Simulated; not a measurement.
`[SiH3]CC[SiH3]`, charge 0, multiplicity 1.

Give a relaxed structure at PBE0-D4/def2-TZVP. (An estimate is asked.)

The calculation gave: 
Z-matrix (Å, degrees):
```
Si
C 1 1.881
H 1 1.487 2 111.6
H 1 1.488 2 109.7 3 -120.1
H 1 1.489 2 110.1 3 120.3
C 2 1.533 1 115.8 3 -69.4
H 2 1.096 1 107.7 3 54.8
H 2 1.096 1 106.7 3 167.9
Si 6 1.881 2 115.8 1 65.9
H 6 1.096 2 110.4 1 -56.9
H 6 1.096 2 110.0 1 -173.1
H 9 1.488 6 109.7 2 171.0
H 9 1.489 6 110.1 2 51.3
H 9 1.487 6 111.6 2 -68.9
```
Point group C2.
This is one stationary point; other conformers may exist.

Wall-clock time of a run on this molecule: PBE0-D4/def2-TZVP vibrational analysis, 93 s. It ran on one NVIDIA H100 GPU, with 2 threads of AMD EPYC 7R13. Shared host and GPU; development build.
